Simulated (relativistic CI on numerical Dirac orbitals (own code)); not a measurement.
**Line list: Electric-dipole lines, Md⁹⁴⁺**

These numbers are calculated, not measured: Dirac-Coulomb-Breit CI, orbitals from a KLI potential per configuration, model QED (radiative potential, 1s self-energy scaled to tabulated hydrogen-like ionisation energies), unscaled Slater integrals (own radial code, finite nucleus).

Configurations in the expansion (outside the closed core 1s2): 2s2 2p3, 2s 2p4, 2p5, 2s2 2p2 3s, 2s2 2p2 3p, 2s2 2p2 3d, 2p4 3s, 2p4 3p, 2p4 3d, 2s 2p3 3s, 2s 2p3 3p, 2s 2p3 3d, 2s2 2p2 4s, 2s2 2p2 4p, 2s2 2p2 4d, 2s2 2p2 4f, 2s2 2p 3s2, 2s2 2p 3s 3p, 2s2 2p 3s 3d, 2s2 2p2 5s, 2s2 2p 3p2, 2s2 2p2 5p, 2s2 2p2 5d, 2s2 2p2 5f, 2s2 2p2 5g, 2s2 2p 3p 3d, 2s 2p3 4s, 2s 2p2 3s2, 2s2 2p 3d2, 2s 2p3 4p, 2s 2p3 4d, 2s 2p3 4f, 2s 2p2 3s 3p, 2s 2p2 3s 3d, 2s 2p2 3p2, 2s 2p2 3p 3d. Levels of other configurations are missing.

| λ vac (nm) | Lower | Upper | A (s⁻¹) | log gf | S velocity/length |
| --- | --- | --- | --- | --- | --- |
| 0.05012 | 2s2 2p3 4S°_3/2 [2] | 2s2 2p2 3d 2F_5/2 [178] | 3.57e+15 | -0.09 | 1.00 |
| 0.05013 | 2s2 2p3 4S°_3/2 [2] | 2s2 2p2 3d 2D_3/2 [175] | 5.51e+15 | -0.08 | 1.00 |
| 0.05014 | 2s2 2p3 2D°_5/2 [3] | 2s2 2p2 4d 2F_7/2 [180] | 8.67e+15 | 0.42 | 1.00 |
| 0.05014 | 2s2 2p3 2P°_1/2 [4] | 2s2 2p2 3d 2D_3/2 [194] | 6.39e+15 | -0.02 | 1.00 |
| 0.05016 | 2s2 2p3 2D°_5/2 [3] | 2s2 2p2 3d 2F_5/2 [178] | 3.81e+15 | -0.06 | 1.00 |
| 0.05028 | 2s2 2p3 2P°_3/2 [1] | 2s2 2p2 4d 2D_5/2 [55] | 4.23e+15 | -0.02 | 1.00 |
| 0.05029 | 2s 2p4 4P_5/2 [5] | 2s 2p3 4d 4D°_7/2 [241] | 4.86e+15 | 0.17 | 0.99 |
| 0.05035 | 2s 2p4 2P_3/2 [7] | 2s 2p3 4d 2D°_5/2 [269] | 7.37e+15 | 0.23 | 0.99 |
| 0.05037 | 2s 2p4 4P_5/2 [5] | 2s 2p3 3d 4P°_3/2 [235] | 6.67e+15 | 0.01 | 0.99 |
| 0.05037 | 2s2 2p3 2P°_3/2 [1] | 2s2 2p2 3d 2D_3/2 [53] | 6.48e+15 | -0.01 | 1.00 |
| 0.05039 | 2s 2p4 4P_5/2 [5] | 2s 2p3 3d 4D°_5/2 [229] | 4.75e+15 | 0.04 | 0.99 |
| 0.05039 | 2s2 2p3 2P°_3/2 [1] | 2s2 2p2 3d 2D_5/2 [52] | 5.25e+15 | 0.08 | 1.00 |
| 0.05041 | 2s 2p4 4P_5/2 [5] | 2s 2p3 3d 4F°_7/2 [228] | 3.07e+15 | -0.03 | 1.00 |
| 0.06611 | 2s2 2p3 2P°_3/2 [8] | 2s2 2p2 3d 2D_5/2 [243] | 3.45e+15 | 0.13 | 1.00 |
| 0.06623 | 2s 2p4 2D_5/2 [10] | 2s 2p3 3d 2F°_7/2 [294] | 4.00e+15 | 0.32 | 1.00 |
| 0.06636 | 2s2 2p3 2P°_3/2 [8] | 2s2 2p2 3d 2P_3/2 [224] | 6.90e+15 | 0.26 | 1.00 |
| 0.06637 | 2s2 2p3 2P°_3/2 [8] | 2s2 2p2 3d 2D_5/2 [223] | 4.85e+15 | 0.28 | 1.00 |
| 0.06637 | 2s2 2p3 4S°_3/2 [2] | 2s2 2p2 3d 2D_5/2 [66] | 5.32e+15 | 0.32 | 1.00 |
| 0.06642 | 2s2 2p3 2D°_5/2 [3] | 2s2 2p2 3d 2F_7/2 [67] | 8.61e+15 | 0.66 | 1.00 |
| 0.06645 | 2s2 2p3 4S°_3/2 [2] | 2s2 2p2 3d 2F_5/2 [64] | 1.89e+15 | -0.12 | 1.00 |
| 0.06645 | 2s2 2p3 4S°_3/2 [2] | 2s2 2p2 3d 2P_3/2 [63] | 3.28e+15 | -0.06 | 1.00 |
| 0.06652 | 2s2 2p3 2D°_5/2 [3] | 2s2 2p2 3d 2F_5/2 [64] | 2.46e+15 | -0.01 | 1.00 |
| 0.06655 | 2s 2p4 2D_3/2 [12] | 2s 2p3 3d 2D°_5/2 [302] | 8.58e+15 | 0.53 | 1.00 |
| 0.06655 | 2s 2p4 2P_1/2 [11] | 2s 2p3 3d 2D°_3/2 [301] | 7.68e+15 | 0.31 | 0.99 |
| 0.06663 | 2s 2p4 4P_5/2 [5] | 2s 2p3 3d 4D°_7/2 [82] | 7.27e+15 | 0.59 | 1.00 |
| 0.06664 | 2s2 2p3 2P°_3/2 [1] | 2s2 2p2 3d 2D_5/2 [18] | 5.40e+15 | 0.33 | 1.00 |
| 0.06665 | 2s 2p4 4P_5/2 [5] | 2s 2p3 3d 2D°_5/2 [81] | 4.09e+15 | 0.21 | 0.99 |
| 0.06665 | 2s 2p4 2D_5/2 [10] | 2s 2p3 3d 2D°_5/2 [287] | 6.65e+15 | 0.42 | 0.99 |
| 0.06666 | 2s 2p4 4P_3/2 [9] | 2s 2p3 3d 4D°_3/2 [283] | 5.49e+15 | 0.17 | 0.99 |
| 0.06669 | 2s 2p4 4P_3/2 [9] | 2s 2p3 3d 4D°_5/2 [282] | 5.77e+15 | 0.36 | 1.00 |
| 0.06669 | 2s2 2p3 2P°_1/2 [4] | 2s2 2p2 3d 2D_3/2 [68] | 5.29e+15 | 0.15 | 1.00 |
| 0.06672 | 2s 2p4 2D_5/2 [10] | 2s 2p3 3d 2F°_7/2 [285] | 4.66e+15 | 0.40 | 1.00 |
| 0.06672 | 2s 2p4 2S_1/2 [6] | 2s 2p3 3d 2P°_3/2 [87] | 3.62e+15 | -0.02 | 0.99 |
| 0.06675 | 2s 2p4 2P_3/2 [7] | 2s 2p3 3d 2D°_5/2 [86] | 7.65e+15 | 0.49 | 1.00 |
| 0.17372 | 2s2 2p3 2D°_5/2 [3] | 2s 2p4 2D_3/2 [12] | 4.42e+14 | -0.10 | 1.00 |
| 0.17451 | 2s2 2p3 2P°_3/2 [1] | 2s 2p4 2P_3/2 [7] | 5.40e+14 | -0.01 | 1.02 |
| 0.19062 | 2s2 2p2 3d 2G_7/2 [50] | 2s2 2p2 4f 2H°_9/2 [183] | 1.09e+15 | 0.78 | 1.00 |
| 0.19094 | 2s2 2p2 3d 2D_3/2 [17] | 2s2 2p2 4f 2F°_5/2 [56] | 1.07e+15 | 0.55 | 1.00 |
| 0.19107 | 2s 2p3 3d 2F°_7/2 [72] | 2s 2p3 4f 2G_9/2 [247] | 1.11e+15 | 0.78 | 1.00 |
| 0.20056 | 2s 2p3 3d 4F°_9/2 [80] | 2s 2p3 4f 4G_11/2 [258] | 1.13e+15 | 0.91 | 1.00 |
| 0.20059 | 2s2 2p2 3d 2G_9/2 [61] | 2s2 2p2 4f 2H°_11/2 [191] | 1.12e+15 | 0.91 | 1.00 |
| 0.20119 | 2s 2p3 3d 2F°_7/2 [85] | 2s 2p3 4f 2G_9/2 [275] | 1.13e+15 | 0.84 | 1.00 |
| 0.20158 | 2s2 2p2 3d 2D_5/2 [18] | 2s2 2p2 4f 2F°_7/2 [57] | 1.10e+15 | 0.73 | 1.00 |
| 0.43397 | 2s2 2p2 4f 2F°_5/2 [56] | 2s2 2p2 5g 2G_7/2 [95] | 3.42e+14 | 0.89 | 1.00 |
| 0.44281 | 2s2 2p2 4f 2F°_7/2 [57] | 2s2 2p2 5g 2G_9/2 [96] | 3.45e+14 | 1.01 | 1.00 |

Terms are leading LS components. Brackets give the number of a level in order of energy, since labels repeat. The list gives strong lines, with weight on those to low levels, among the lowest 309 of 1461 levels, so that lines to higher ones, which can be the strongest, are missing. Levels whose partners in the same complex of configurations lie outside the list can be far off, and so can their lines. Rates are taken at the computed energies, electric ones in the length gauge. A velocity-to-length ratio far from 1 marks an uncertain rate.

At this charge energies of transitions that change n are usually good to better than 1 %, and those within a shell (Δn = 0) to a few per cent.

LS names give the leading component of a level, which can be under half, so a name can repeat, a term be missing and a line seem to break the LS rules.

Timing: the calculation behind this took 2.2 s of wall time on one thread (processor not recorded).
